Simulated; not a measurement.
Results of a calculation; reference values are marked as such.
In3+, 46 electrons, occupied as [Kr] 4d10 (the NIST ground configuration).

Code: a radial shooting solver on a logarithmic mesh with Libxc functionals. Model: scalar-relativistic Kohn-Sham, PBEsol, spin-polarised, spherical densities, finite nucleus; Fermi nuclear charge, rms radius 4.6156 fm.

Energy parts (eV):
part                       energy
total                 -159917.872
kinetic                166663.781
electron-nucleus      -385383.636
Hartree                 63048.910
exchange-correlation    -4246.926

Orbitals (lengths in bohr, moments of r in powers of bohr):
[
 {"orbital": "1s", "occ.": "2", "eigenvalue (eV)": "-27767.85", "<r>": "0.02973", "<r^4>": "3.723e-06"},
 {"orbital": "2s", "occ.": "2", "eigenvalue (eV)": "-4183.113", "<r>": "0.1286", "<r^4>": "0.0006522"},
 {"orbital": "2p", "occ.": "6", "eigenvalue (eV)": "-3758.446", "<r>": "0.1122", "<r^4>": "0.0004683"},
 {"orbital": "3s", "occ.": "2", "eigenvalue (eV)": "-817.5583", "<r>": "0.3488", "<r^4>": "0.02959"},
 {"orbital": "3p", "occ.": "6", "eigenvalue (eV)": "-678.4798", "<r>": "0.3473", "<r^4>": "0.03140"},
 {"orbital": "3d", "occ.": "10", "eigenvalue (eV)": "-462.3304", "<r>": "0.3245", "<r^4>": "0.02903"},
 {"orbital": "4s", "occ.": "2", "eigenvalue (eV)": "-149.1455", "<r>": "0.8479", "<r^4>": "0.9904"},
 {"orbital": "4p", "occ.": "6", "eigenvalue (eV)": "-107.6572", "<r>": "0.9206", "<r^4>": "1.463"},
 {"orbital": "4d", "occ.": "10", "eigenvalue (eV)": "-47.8715", "<r>": "1.150", "<r^4>": "4.428"}
]

The highest occupied level is 4d at -47.871 eV. Summed over all electrons, <r^2> = 25.61 bohr^2, which gives a Langevin (diamagnetic) susceptibility term of -20.3 x 10^-6 cm^3/mol.

The run behind this needed 0.19 s (wall time) on one thread (processor not recorded).
